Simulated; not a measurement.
`CO[SiH](F)SC` + `CC1=CC(C(F)(F)F)=[O+][Ti-]([OH])([OH])([Cl])[O]1` → `CO[SiH](Cl)SC` + `CC1=CC(C(F)(F)F)=[O+][Ti-]([OH])([OH])([F])[O]1`  (redistribution)

Calculated with an electronic-structure code (gas phase, PBE0-D4/def2-TZVP geometries, no zero-point term in ΔE). CCSD(T)/CBS adds triple-zeta CCSD(T) − MP2 to the extrapolated MP2 energy (def2 sets, frozen cores). DFT in def2-TZVPP. B3LYP here is the variant with VWN-RPA as its local correlation; programs differ in this. For Ti outer-core shells are correlated without core-valence functions, which leaves a few kJ/mol of doubt a bond. Scalar relativity is left out up to krypton. One conformer a species, not always the lowest.

`CO[SiH](F)SC`:

Cartesian coordinates in Å:
```
C -1.168 0.754 2.137
O -1.619 0.120 0.956
Si -0.715 -0.525 -0.219
F 0.127 -1.779 0.307
S 0.653 0.922 -0.927
C 1.716 -0.157 -1.935
H -1.991 1.349 2.535
H -0.875 0.010 2.882
H -0.317 1.413 1.940
H -1.634 -1.047 -1.246
H 2.479 0.484 -2.374
H 2.194 -0.915 -1.317
H 1.150 -0.629 -2.738
```

`CC1=CC(C(F)(F)F)=[O+][Ti-]([OH])([OH])([Cl])[O]1`:

```xyz
20

C     1.906    2.209    0.023
C     0.929    1.082    0.038
C     0.562    0.438   -1.160
C    -0.344   -0.592   -1.127
C    -0.783   -1.266   -2.431
F    -0.168   -0.754   -3.497
F    -2.096   -1.117   -2.602
F    -0.516   -2.569   -2.388
O    -0.905   -1.088   -0.105
Ti   -0.734   -0.771    1.878
O    -1.409    0.480    2.965
O    -2.039   -1.973    2.006
Cl    1.036   -1.796    2.742
O     0.458    0.747    1.153
H     2.235    2.461   -0.983
H     1.452    3.086    0.492
H     2.769    1.931    0.632
H     0.977    0.762   -2.100
H    -0.944    1.307    3.117
H    -2.384   -2.578    1.346
```

`CO[SiH](Cl)SC`:

Z-matrix (Å, degrees):
```
C
O 1 1.413
H 1 1.094 2 111.0
H 1 1.095 2 111.3 3 -121.5
H 1 1.090 2 107.8 3 119.3
Si 2 1.622 1 125.3 3 63.9
S 6 2.102 2 105.6 1 -176.6
Cl 6 2.064 2 110.4 1 -55.6
H 6 1.482 2 112.6 1 60.4
C 7 1.819 6 97.8 2 -179.3
H 10 1.089 7 110.9 6 -66.6
H 10 1.090 7 111.4 6 56.4
H 10 1.089 7 106.3 6 174.7
```

`CC1=CC(C(F)(F)F)=[O+][Ti-]([OH])([OH])([F])[O]1`:

```xyz
20

C     1.525   -2.485    0.296
C     0.728   -1.227    0.191
C     0.084   -0.888   -1.016
C    -0.648    0.269   -1.097
C    -1.339    0.644   -2.411
F    -1.129   -0.257   -3.371
F    -0.887    1.820   -2.846
F    -2.654    0.749   -2.225
O    -0.845    1.121   -0.179
Ti   -0.273    1.262    1.750
O     1.342    1.833    2.292
O    -1.159    2.810    1.717
F    -1.131    0.339    2.986
O     0.665   -0.503    1.213
H     1.520   -3.057   -0.630
H     2.553   -2.235    0.567
H     1.119   -3.094    1.107
H     0.167   -1.535   -1.875
H     2.035    1.202    2.502
H    -1.674    3.232    1.028
```

| level | ΔE (eV) |
| --- | --- |
| B3LYP | 0.32 |
| HF/def2-QZVPP | 0.38 |

What does CCSD(T)/CBS give? (Best estimate.)

The program gave: +0.37 eV. The listed levels differ from it by -0.05, 0.01 eV.

Largest T1 diagnostic among the species: 0.021, so the coupled-cluster value is less sure than usual.

From PBE to PBE0 (25 % exact exchange), in def2-TZVPP and without D4, ΔE moves by +0.04 eV.

CCSD(T)/CBS has its own doubt, a few kJ/mol and more with outer-core shells, so smaller differences from it don't rank the levels.

Wall times of runs on species here (13 to 20 atoms): PBE0-D4/def2-TZVPP single point (4 runs), 1.8 to 3.3 s each; MP2/def2-QZVPP single point (4 runs), 4.5 to 9.5 s each; PBE0-D4/def2-TZVP relaxation (4 runs), 28 to 65 s each; CCSD(T)/def2-TZVPP single point (4 runs), 4.1 s to 1.8 min each. They ran on one NVIDIA H100 GPU, with 2 to 11 threads of AMD EPYC 7R13. The hosts and some GPUs were shared with other jobs. The program was a development build.
